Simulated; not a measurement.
V, 23 electrons, occupied as [Ar] 3d3 4s2.

Calculated with a radial shooting solver on a logarithmic mesh with Libxc functionals: scalar-relativistic Kohn-Sham, PBE, spin-polarised, spherical densities, finite nucleus; open shells are filled with parallel spins first; Fermi nuclear charge, rms radius 3.6002 fm.

Energy parts (eV):
| part | energy |
|---|---|
| total | -25825.487 |
| kinetic | 26064.836 |
| electron-nucleus | -61473.502 |
| Hartree | 10813.084 |
| exchange-correlation | -1229.906 |

Orbitals (lengths in bohr, moments of r in powers of bohr):
| orbital | occ. | eigenvalue (eV) | <1/r> | <r^4> |
|---|---|---|---|---|
| 1s down | 1 | -5364.159 | 22.84 | 0.00009070 |
| 1s up | 1 | -5364.148 | 22.84 | 0.00009070 |
| 2s up | 1 | -602.5629 | 4.796 | 0.02222 |
| 2s down | 1 | -601.6088 | 4.802 | 0.02210 |
| 2p up | 3 | -502.9782 | 4.698 | 0.01766 |
| 2p down | 3 | -502.2457 | 4.703 | 0.01753 |
| 3s up | 1 | -71.1535 | 1.485 | 1.750 |
| 3s down | 1 | -68.3488 | 1.483 | 1.767 |
| 3p up | 3 | -44.9598 | 1.351 | 2.610 |
| 3p down | 3 | -42.1959 | 1.347 | 2.679 |
| 3d up | 3 | -6.0033 | 0.9697 | 20.66 |
| 4s up | 1 | -4.9764 | 0.3971 | 261.8 |
| 4s down | 1 | -4.2832 | 0.3714 | 337.6 |
| 3d down | 0 | -3.6204 | 0.9201 | 38.99 |
| 4p up | 0 | -1.5701 | 0.2833 | 1145 |
| 4p down | 0 | -1.2810 | 0.2581 | 1660 |

The highest occupied level is 4s down at -4.283 eV. For comparison, the ionisation energy in NIST's Atomic Spectra Database is 6.746 eV (measured). In exact Kohn-Sham theory the highest level is minus the ionisation energy, but local and semilocal functionals leave it too shallow, through self-interaction and a potential that decays too fast; potentials with the right tail come closer. The density falls to 0.001 e/bohr^3 at r = 4.73 bohr.

Run on one thread of a shared host, so times are rough (Arm Neoverse V2): 0.15 s of CPU time, 0.15 s wall, 17 iterations on 2437 mesh points.
